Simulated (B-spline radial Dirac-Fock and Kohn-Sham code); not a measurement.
**Elastic scattering of 67 keV positrons by the Th atom**

These are calculated numbers from a radial finite-basis atomic code; the model is relativistic (Dirac) partial waves in the static field of the Dirac-Fock atom, without polarisation or absorption potentials.

```
θ (°)  dσ/dΩ (Å²/sr)  Sherman function
    5           1.27             0.000
   10          0.139             0.001
   15         0.0365             0.001
   20         0.0135             0.002
   25        0.00610             0.003
   30        0.00318             0.004
   35        0.00184             0.005
   40        0.00114             0.006
   45       0.000750             0.006
   50       0.000515             0.007
   55       0.000366             0.008
   60       0.000269             0.009
   65       0.000203             0.009
   70       0.000157             0.010
   75       0.000125             0.011
   80       0.000101             0.011
   85       8.26e-05             0.011
   90       6.89e-05             0.012
   95       5.83e-05             0.012
  100       5.01e-05             0.012
  105       4.36e-05             0.012
  110       3.83e-05             0.011
  115       3.41e-05             0.011
  120       3.07e-05             0.011
  125       2.78e-05             0.010
  130       2.55e-05             0.009
  135       2.36e-05             0.009
  140       2.21e-05             0.008
  145       2.08e-05             0.007
  150       1.98e-05             0.006
  155       1.89e-05             0.005
  160       1.83e-05             0.004
  165       1.78e-05             0.003
  170       1.74e-05             0.002
  175       1.72e-05             0.001
```

The total elastic cross section is 0.404 Å², the first transport cross section 0.00213 Å² and the second, weighted with (3/2) sin²θ, 0.00515 Å². The mean deflection is ⟨1 − cos θ⟩ = 0.00528, and 0.054 % of the collisions scatter beyond 90°.
